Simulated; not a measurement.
Species: Th80+. Configuration: [Ne]. All-electron calculation, non-relativistic Kohn-Sham, PBE, spin-unpolarised, spherical densities, point nucleus; relativity is left out, which matters for an element this heavy. Program: a radial shooting solver on a logarithmic mesh with Libxc functionals.

Unscreened Slater integrals over Kohn-Sham orbitals (cm^-1). Empty in this configuration: 3s.

| integral | value |
|---|---|
| F0(2p,2p) | 3418600 |
| F2(2p,2p) | 1645500 |
| F0(2p,2s) | 3071800 |
| G1(2p,2s) | 1695000 |
| F0(2p,1s) | 4596300 |
| G1(2p,1s) | 918310 |
| F0(2p,3s) | 1611000 |
| G1(2p,3s) | 173280 |
| F0(2s,2s) | 2859800 |
| F0(2s,1s) | 3995800 |
| G0(2s,1s) | 404290 |
| F0(2s,3s) | 1565700 |
| G0(2s,3s) | 136970 |
| F0(1s,1s) | 1.2262e+07 |
| F0(1s,3s) | 1843600 |
| G0(1s,3s) | 101610 |
| F0(3s,3s) | 1232100 |

The run behind this took 0.05 s (wall time) on one thread of Arm Neoverse N1. The host was shared with other jobs, which can slow a run.
